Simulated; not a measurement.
Program: an electronic-structure code. Geometries: PBE0-D4/def2-TZVP. ΔE: electronic, gas phase. CBS: MP2 limit from def2 TZ/QZ plus the TZ coupled-cluster correction, frozen cores. DFT in def2-TZVPP. B3LYP here is the variant with VWN-RPA as its local correlation; programs differ in this. For Ge outer-core shells are correlated without core-valence functions, which leaves a few kJ/mol of doubt a bond. Scalar relativity is left out up to krypton. One conformer a species, not always the lowest.

`C[NH][GeH]([F])[Cl]` + `[CH3][GeH]([SH])[Cl]` → `C[S][GeH]([CH3])[Cl]` + `[NH2][GeH]([F])[Cl]`  (substitution at a C–N bond)

`C[NH][GeH]([F])[Cl]`:

Cartesian coordinates in Å:
```
C -0.066 0.607 1.319
N 0.673 0.322 0.100
Ge -0.174 -0.411 -1.311
F 1.044 -0.622 -2.516
Cl -0.940 -2.388 -0.946
H -0.304 -0.282 1.914
H -1.007 1.105 1.072
H 0.505 1.298 1.944
H 1.582 -0.083 0.274
H -1.312 0.453 -1.849
```

`[CH3][GeH]([SH])[Cl]`:

```xyz
9

C     0.430   -0.979    0.635
Ge   -0.717    0.393   -0.112
S    -0.042    1.052   -2.113
Cl   -0.667    2.058    1.271
H     0.435   -1.851   -0.020
H     0.064   -1.263    1.622
H     1.445   -0.592    0.730
H    -2.190    0.000   -0.276
H     1.242    1.180   -1.739
```

`C[S][GeH]([CH3])[Cl]`:

Z-matrix (Å, degrees):
```
C
S 1 1.816
H 1 1.091 2 111.4
H 1 1.090 2 106.3 3 118.1
H 1 1.090 2 111.9 3 -123.7
Ge 2 2.211 1 98.0 3 57.4
Cl 6 2.156 2 105.4 1 -167.0
C 6 1.941 2 113.3 1 75.5
H 6 1.541 2 109.4 1 -51.4
H 8 1.090 6 109.2 2 57.7
H 8 1.091 6 110.0 2 -62.1
H 8 1.091 6 109.8 2 177.8
```

`[NH2][GeH]([F])[Cl]`:

```xyz
7

N    -1.008    0.627   -0.015
Ge    0.387   -0.514    0.042
F     1.581   -0.156   -1.169
Cl    1.371   -0.206    1.905
H    -0.803    1.567    0.293
H    -1.517    0.652   -0.888
H    -0.011   -1.971   -0.168
```

**Question.** Is it downhill or uphill in electronic energy at CCSD(T)/CBS, and by how much? (Best estimate.)

**Answer.** The calculation gave: Downhill: ΔE = -0.24 eV.

**Question.** What do these levels give: B3LYP-D4, BHLYP-D4, ωB97M-V, r2SCAN, B3LYP, r2SCANh, CCSD/def2-SVP, CCSD(T)/def2-SVP, HF/def2-TZVPP, SCS-MP2/def2-TZVPP, CCSD/def2-TZVPP, SCS-MP2/def2-QZVPP? (Estimate.)

**Answer.** The calculation gave: B3LYP-D4 -0.21, BHLYP-D4 -0.21, ωB97M-V -0.23, r2SCAN -0.23, B3LYP -0.19, r2SCANh -0.23, CCSD/def2-SVP -0.03, CCSD(T)/def2-SVP -0.04, HF/def2-TZVPP -0.17, SCS-MP2/def2-TZVPP -0.23, CCSD/def2-TZVPP -0.20, SCS-MP2/def2-QZVPP -0.24 eV.

Largest T1 diagnostic among the species: 0.011.

In def2-TZVPP, CCSD(T) changes the Hartree–Fock value by −0.04 eV (the triples alone add −0.01 eV) and MP2 changes it by −0.09 eV. At CCSD(T), def2-SVP lies +0.21 eV from the extrapolated value and def2-TZVPP +0.03 eV.

Wall-clock times of runs on species here (7 to 12 atoms): PBE0-D4/def2-TZVPP single point (4 runs), 4.9 to 7 s each on 2 to 3 threads, plus one NVIDIA H100 GPU for one of the runs; BHLYP-D4/def2-TZVPP single point (4 runs), 3.6 to 6.5 s each on 2 to 3 threads, plus one NVIDIA H100 GPU for one of the runs; CCSD(T)/def2-TZVPP single point (4 runs), 2.6 s to 2.3 min each on 2 to 3 threads, plus one NVIDIA H100 GPU for 3 of the runs; B97M-V/def2-TZVPP single point (4 runs), 4.9 to 15 s each on 2 to 3 threads, plus one NVIDIA H100 GPU for one of the runs; PBE0-D4/def2-TZVP relaxation (4 runs), 9 s to 1.7 min each on 2 to 3 threads, plus one NVIDIA H100 GPU for 3 of the runs; CCSD(T)/def2-QZVPP single point, 5.9 min on one NVIDIA H100 GPU, with 3 threads. The processor was AMD EPYC 7R13 (where recorded). Some hosts and some GPUs were shared, and the program was a development build.
